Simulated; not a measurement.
Correlation energies from several functionals, in hartree. Species: Cr+ [Ar] 3d5; No23+ [Xe] 4f14 5d10 6s1; Po+ [Hg] 6p3; Ba+ [Xe] 6s1. Method: non-relativistic Kohn-Sham, PBE, spin-polarised, spherical densities, point nucleus; computed with a radial shooting solver on a logarithmic mesh with Libxc functionals. Every spin shell is full or empty, so the densities are truly spherical. Functionals are evaluated on that one density, not self-consistently.

\begin{tabular}{lrrrr}
functional & Cr+ & No23+ & Po+ & Ba+ \\ \hline
PW92 & -1.9208 & -9.3112 & -8.6982 & -5.3203 \\
VWN5 & -1.9306 & -9.3459 & -8.7337 & -5.3430 \\
Wigner & -1.1104 & -4.3467 & -4.4286 & -2.9144 \\
Chachiyo & -1.8838 & -9.2348 & -8.6036 & -5.2529 \\
PBE & -0.97730 & -5.3354 & -5.1306 & -2.9866 \\
PBEsol & -1.1263 & -5.9669 & -5.7401 & -3.3757 \\
LYP & -1.0069 & -4.5766 & -4.5050 & -2.8078 \\
P86 & -1.1054 & -6.0588 & -5.7647 & -3.3917 \\
PW91 & -1.0667 & -5.7721 & -5.5039 & -3.2262 \\
AM05 & -1.7608 & -8.8150 & -8.2058 & -4.9644 \\
OP (B88) & -0.96900 & -4.5354 & -4.4149 & -2.7271 \\
TPSS & -0.97965 & -5.3330 & -5.1263 & -2.9867 \\
revTPSS & -0.99751 & -5.3618 & -5.1690 & -3.0214 \\
B95 & -1.1502 & -6.9464 & -6.3715 & -3.6661 \\
Tao-Mo & -0.91956 & -5.2338 & -5.0162 & -2.8890 \\
\end{tabular}

Timing: 4 timed runs behind this needed 0.24 to 0.45 s of wall time each, on one thread of Arm Neoverse N1. The hosts were shared with other jobs.
